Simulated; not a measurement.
One change: `O[SiH](S)Cl` becomes `CS[SiH](O)S`.

PBE0-D4/def2-TZVP geometries, multiplicity 1. Each molecule was computed in one conformer, which needn't be the lowest.

```tsv
property	`O[SiH](S)Cl`
HOMO–LUMO gap (PBE0/def2-TZVPP) / eV	7.74
HOMO energy (ωB97M-V/def2-TZVPP) / eV	-10.11
HOMO–LUMO gap (B3LYP/def2-TZVPP) / eV	7.23
LUMO energy (ωB97M-V/def2-TZVPP) / eV	1.70
size of the dipole moment (PBE/def2-TZVPP) / D	0.83
HOMO–LUMO gap (PBE/def2-TZVPP) / eV	5.55
```

(1) Give the same properties after the change, and the shifts. (Estimate.)

Answers

(1) The program gave:
```tsv
property	`CS[SiH](O)S`	shift
HOMO–LUMO gap (PBE0/def2-TZVPP) / eV	7.32	-0.42
HOMO energy (ωB97M-V/def2-TZVPP) / eV	-9.41	0.70
HOMO–LUMO gap (B3LYP/def2-TZVPP) / eV	6.82	-0.41
LUMO energy (ωB97M-V/def2-TZVPP) / eV	1.87	0.17
size of the dipole moment (PBE/def2-TZVPP) / D	1.60	0.77
HOMO–LUMO gap (PBE/def2-TZVPP) / eV	5.18	-0.37
```

With PBE0 the HOMO rises by 0.70 eV and the LUMO rises by 0.28 eV, so the gap narrows by about 0.42 eV. PBE moves the HOMO by 0.67 eV and ωB97M-V by 0.70 eV. Dipoles are sizes alone; their direction can turn.

B3LYP here is the variant with VWN-RPA as its local correlation; programs differ in this.

Positive LUMOs are unbound, so they and the gaps depend on the basis.

Wall-clock times of runs on species here (7 to 11 atoms): PBE0-D4/def2-TZVPP single point (2 runs), 4.1 to 4.2 s each on 2 to 4 threads; B97M-V/def2-TZVPP single point, 12 s on 2 threads; PBE0-D4/def2-TZVP relaxation (2 runs), 45 to 51 s each on 2 to 4 threads; PBE0-D4/def2-TZVP vibrational analysis, 1.8 min on 2 threads. The processor was Arm Neoverse V1. The hosts were shared with other jobs. The program was a development build.
